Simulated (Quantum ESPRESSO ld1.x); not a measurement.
Task: Species: Po III. Configuration: [Xe] 4f14 5d10 6p4 (not the ground configuration). All-electron calculation, Dirac Kohn-Sham, PBE, spin-unpolarised, spherical densities, point nucleus; open shells fill j = l - 1/2 first. Program: ld1.x of Quantum ESPRESSO 7.5.

Spin-orbit splittings of the eigenvalues, e(l+1/2) - e(l-1/2), with zeta = 2 splitting/(2l+1) and mean radii in bohr:

shell  occ.  splitting (eV)  zeta (eV)  <r> j=l-1/2  <r> j=l+1/2
2p        6            2457       1638      0.05291      0.06208
3p        6           552.1      368.0       0.1587       0.1754
3d       10           116.5      46.61       0.1521       0.1571
4p        6           137.0      91.31       0.3704       0.4052
4d       10           25.55      10.22       0.4079       0.4189
4f       14           5.978      1.708       0.4261       0.4321
5p        6           27.18      18.12       0.8588       0.9454
5d       10           3.504      1.402        1.141        1.178
6p        4               ?          ?        2.259        2.502

Estimate the 6p splitting.

Result: 3.400 eV (zeta = 2.267 eV).

The calculation behind this needed 0.77 s of wall time on one thread (processor not recorded).
